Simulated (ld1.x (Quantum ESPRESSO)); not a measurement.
Pseudopotential generation for protactinium (Pa): TM, PBEsol, scalar-relativistic.

| Quantity | Value |
| --- | --- |
| Element | protactinium (Pa) |
| Generator | ld1.x (Quantum ESPRESSO) 7.5 |
| Type | norm-conserving Troullier–Martins (Kleinman–Bylander form) |
| Functional | PBEsol |
| Relativity | scalar-relativistic |
| Frozen core | [Xe] 4f14 |
| Valence charge | 23 |
| Reference configuration | 5d10 5f2 6s2 6p6 6d1 7s2 7p0 |
| Partial waves | 6s (bound): rc 1.40 bohr; 5d (bound): rc 1.55 bohr; 5f (bound): rc 1.40 bohr; 6p (bound): rc 2.80 bohr |
| Local potential | the p channel |
| Core correction | none |

Occupied shells without a wave of their own: 6d, 7s. They enter only through the test configuration that unscreens the potential.

Problem. Is a potential produced?

Solution. No. ld1.x (Quantum ESPRESSO) 7.5 stopped with "run_pseudo: Errors in PS-KS equation": the pseudo-atom solver did not find the valence states with the expected number of nodes, which is the usual sign of a ghost state. Before that it printed "Warning: n=2, l=0 expected 1 nodes, found 2".

The calculation behind this lasted 1.6 s of wall time on one thread (processor not recorded).
